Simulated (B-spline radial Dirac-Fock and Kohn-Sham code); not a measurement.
Core and valence levels of Mt¹¹⁺

System: Mt¹¹⁺, [Rn] 5f12 (tabulated as the ground configuration, which this calculation does not bear out); nuclear rms radius 6.0196 fm (A = 277).

The run's input, task.json:

```json
{"items": [{
  "Z": 109,
  "q": 11,
  "cfg": [[1, 0, 2], [2, 0, 2], [2, 1, 6], [3, 0, 2], [3, 1, 6], [3, 2, 10], [4, 0, 2], [4, 1, 6], [4, 2, 10], [4, 3, 14], [5, 0, 2], [5, 1, 6], [5, 2, 10], [5, 3, 12], [6, 0, 2], [6, 1, 6]],
  "A": 277,
  "rrms": 6.0196,
  "do": ["binding"]
}]}
```

Command: `python xray_run.py task.json out`

These are calculated numbers from a radial B-spline solver; the model is Dirac-Fock ΔSCF + Breit + QED. Correlation energy is missing from these numbers. Energies are counted from the vacuum level. Subshells whose hole state is unreliable or did not converge are left out.

All terms are in eV, carry their sign (relaxation lowers the binding energy) and add up to the binding energy; ⟨r⟩ is the mean radius of the orbital in the initial state.

```
  subshell  −ε (Koopmans)  relaxation    Breit      QED  binding energy  ⟨r⟩ (bohr)
    K (1s)       178991.6     -121.44  -888.55  -477.04        177504.6       0.010
   L1 (2s)        36257.4      -70.29  -122.31   -89.13         35975.7       0.042
L2 (2p1/2)        35207.3      -78.00  -204.02   -16.34         34908.9       0.033
L3 (2p3/2)        25905.2      -66.88   -90.53   -13.20         25734.6       0.046
   M1 (3s)         9876.3      -39.30   -26.21   -20.30          9790.5       0.112
M2 (3p1/2)         9381.7      -41.54   -43.61    -4.31          9292.2       0.104
M3 (3p3/2)         7130.4      -35.52   -18.15    -3.89          7072.9       0.127
M4 (3d3/2)         6372.3      -40.00   -17.68     1.18          6315.8       0.108
M5 (3d5/2)         5976.6      -38.24   -11.80     0.30          5926.9       0.115
   N1 (4s)         2959.1      -18.21    -6.75    -5.70          2928.4       0.241
N2 (4p1/2)         2720.7      -18.66   -11.30    -1.06          2689.7       0.237
N3 (4p3/2)         2080.2      -15.54    -3.97    -1.01          2059.6       0.278
N4 (4d3/2)         1710.4      -16.22    -3.45     0.37          1691.1       0.270
N5 (4d5/2)         1603.4      -15.41    -1.93     0.14          1586.2       0.281
   O1 (5s)          898.2       -6.66    -1.78    -1.62           888.2       0.481
O2 (5p1/2)          791.8       -6.46    -2.92    -0.25           782.1       0.491
O3 (5p3/2)          613.3       -4.82    -0.85    -0.24           607.4       0.571
O4 (5d3/2)          455.3       -4.33    -0.61     0.12           450.5       0.607
O5 (5d5/2)          428.8       -3.95    -0.24     0.07           424.6       0.632
 O6,7 (5f)          239.6       -2.88     0.16     0.09           237.0       0.744
   P1 (6s)          297.9       -1.07    -0.44    -0.42           296.0       0.968
P2 (6p1/2)          255.7       -1.00    -0.69    -0.06           253.9       1.019
P3 (6p3/2)          211.7       -0.58    -0.18    -0.05           210.9       1.186
```

For the deepest level, K (1s), the Breit terms make up -0.501 % of the binding energy, QED -0.269 % and orbital relaxation -0.068 %.

Going to the tabulated ground configuration of the next ion removes an electron from O6,7 (5f), computed at 237.0 eV. NIST lists 235.9 ± 2.5 eV as the ionisation energy of this species (theoretical), -1.08 eV from the computed value, within the stated uncertainty.
